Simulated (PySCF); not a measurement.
Work out the structure from these simulated measurements.

Formula: C3HF3N2S.

| Quantity | Value |
| --- | --- |
| NMR, other nuclei | isotropic shieldings of nuclei other than C and H, by class: -208 (1 N), -202 (1 N), 237 (3 F), -40 (1 S) ppm [GIAO PBE0/pcSseg-1] |
| Dipole | 0.87 D [PBE0/def2-SVPD] |
| Polarisability | 65.8 au [PBE0/def2-SVPD] |
| Triplet | lowest triplet excitation (Tamm–Dancoff): 3.15 eV [TDA PBE0/def2-SVPD] |
| 13C NMR | chemical shifts (computed TMS as zero) by class: 158.7 (1 C), 147.7 (1 C), 131.8 (1 C) ppm [GIAO PBE0/pcSseg-1] |
| 1H NMR | chemical shifts (computed TMS as zero) by class: 9.15 (1 H) ppm [GIAO PBE0/pcSseg-1] |
| Rotational structure | rotational constants A, B, C: 2.903, 1.067, 0.902 GHz [GFN2-xTB] |

Gas-phase values; electronic properties from PySCF, density fitting. Levels stand in brackets. Geometry: GFN2-xTB; no solvent, vibrations or thermal averaging. NMR classes are plain means over equivalent atoms (diastereotopic ones count apart unless rotation or inversion swaps them), as if these changed places fast.

Question: Propose a structure and show how it fits.

Answer: Numbering: `[F:1][C:2]([F:3])([F:4])[c:5]1[cH:6][n:7][n:8][s:9]1`. Its formula, C3HF3N2S, gives 3 degrees of unsaturation: 1 ring and 2 π bonds in the structure found (Kekulé form). 3 carbons fall into 3 classes; from least to most shielded: substituted aromatic carbon [C5] (158.7 ppm), aromatic CH next to a ring nitrogen [C6] (147.7 ppm), CF3 carbon [C2] (131.8 ppm). The one hydrogen (9.15 ppm): aromatic hydrogen. The other shieldings belong to: -208 ppm, pyridine-type nitrogen [N7]; -202 ppm, pyridine-type nitrogen [N8]; 237 ppm, fluorine of a CF3 group [F1/F3/F4]; -40 ppm, ring sulfur [S9]. The optimised geometry has point group Cs and is an asymmetric top. Structure: `FC(F)(F)c1cnns1`. Computed isomers that give other values at the same levels: `Fc1nsc(C(F)F)n1` (rotational constant A: 3.025 GHz; this holds for the one conformer computed); `FC(F)(F)c1csnn1` (rotational constant A: 3.371 GHz; this holds for the one conformer computed). The assignments are read from this structure; whether some other isomer fits the data as well wasn't checked.

The values belong to the conformer `[F:1][C:2]([F:3])([F:4])[c:5]1[cH:6][n:7][n:8][s:9]1`: F1–C2–C5–C6 -120°.

Timing: 4 timed runs behind this (inputs of 10 atoms) needed 16 to 96 s of wall time each, on one thread of Arm Neoverse V2 (where recorded). Of these: PBE0/pcSseg-1 NMR shielding, 16 s; TDDFT PBE0/def2-SVPD, 33 s. This isn't a like-for-like benchmark. Some hosts were shared, so the times are rough.
